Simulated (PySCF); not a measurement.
B3LYP has the VWN-RPA correlation part, as in Gaussian. Delta-SCF ions had no search for a lower state. Excitations are Tamm–Dancoff values on a coarser integration grid. The basis has no diffuse functions, so Rydberg states are missing or too high.

## H₆O₂Si₂, SMILES `O[SiH2]O[SiH3]` (H–O–Si–O torsion -72°, O–Si–O–Si torsion -69°) (charge 0, multiplicity 1)

The numbers are results of PySCF 2.14.0 with B3LYP-D3(BJ)/def2-TZVP // PBE0-D4/def2-TZVP, not measurements.

```json
{
  "HOMO": "-8.54 eV",
  "dipole_moment": "1.09 D",
  "HOMO–LUMO gap": "8.43 eV",
  "LUMO": "-0.11 eV",
  "S1 excitation (TDA)": "7.36 eV",
  "S1 oscillator strength": "0.002",
  "T1 excitation (TDA)": "7.07 eV",
  "S1–T1 gap (TDA)": "0.29 eV",
  "vertical ionisation energy (Delta-SCF)": "10.72 eV",
  "total_energy": "-733.3224 Ha",
  "cost": "about 2.5 core-minutes (a rough figure)"
}
```

```xyz
10

O      2.3039     0.8025     0.2189
Si     1.4684    -0.5618     0.5726
O      0.1899    -0.7794    -0.4153
Si    -1.2889    -0.2279    -0.8503
H      2.8292     0.8189    -0.5819
H      1.0045    -0.3768     1.9649
H      2.3228    -1.7625     0.4094
H     -1.9641     0.4116     0.3095
H     -2.0965    -1.3782    -1.3243
H     -1.1540     0.7651    -1.9464
```
Charge 0, spin multiplicity 1.
